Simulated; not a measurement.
All-electron atom: Bh V in [Rn] 5f14 6d3. Method: Dirac Kohn-Sham, LDA (Slater exchange, Perdew-Zunger correlation), spin-unpolarised, spherical densities, finite nucleus; open shells are shared between the two j in proportion to 2j + 1; Fermi nuclear charge, rms radius 5.97 fm (estimated from 0.836 A^(1/3) + 0.57 fm); computed with a radial shooting solver on a logarithmic mesh with Libxc functionals.

Unscreened Slater integrals over Kohn-Sham orbitals (eV). Large and small components are both included.

\begin{tabular}{lr}
integral & value \\ \hline
F0(6d5/2,6d5/2) & 13.198 \\
F2(6d5/2,6d5/2) & 7.1681 \\
F4(6d5/2,6d5/2) & 4.8413 \\
F0(6d5/2,6d3/2) & 13.507 \\
F2(6d5/2,6d3/2) & 7.3103 \\
G2(6d5/2,6d3/2) & 7.2815 \\
G4(6d5/2,6d3/2) & 4.9188 \\
F0(6d5/2,5f7/2) & 16.291 \\
F2(6d5/2,5f7/2) & 4.9925 \\
F4(6d5/2,5f7/2) & 2.5252 \\
G1(6d5/2,5f7/2) & 1.9439 \\
G3(6d5/2,5f7/2) & 1.6750 \\
G5(6d5/2,5f7/2) & 1.3286 \\
F0(6d5/2,6p3/2) & 14.889 \\
F2(6d5/2,6p3/2) & 7.5072 \\
G1(6d5/2,6p3/2) & 8.6350 \\
G3(6d5/2,6p3/2) & 5.4493 \\
F0(6d3/2,6d3/2) & 13.847 \\
F2(6d3/2,6d3/2) & 7.5042 \\
F0(6d3/2,5f7/2) & 17.001 \\
F2(6d3/2,5f7/2) & 5.4903 \\
G3(6d3/2,5f7/2) & 1.9772 \\
G5(6d3/2,5f7/2) & 1.5528 \\
F0(6d3/2,6p3/2) & 15.391 \\
F2(6d3/2,6p3/2) & 7.9556 \\
G1(6d3/2,6p3/2) & 9.5422 \\
G3(6d3/2,6p3/2) & 6.0049 \\
F0(5f7/2,5f7/2) & 29.323 \\
F2(5f7/2,5f7/2) & 14.802 \\
F4(5f7/2,5f7/2) & 9.7931 \\
F6(5f7/2,5f7/2) & 7.2453 \\
F0(5f7/2,6p3/2) & 20.880 \\
F2(5f7/2,6p3/2) & 8.4001 \\
G2(5f7/2,6p3/2) & 4.2695 \\
G4(5f7/2,6p3/2) & 3.3462 \\
F0(6p3/2,6p3/2) & 17.824 \\
F2(6p3/2,6p3/2) & 9.7995 \\
\end{tabular}

Time and hardware: the run behind this took 0.19 s (wall time) on one thread (processor not recorded).
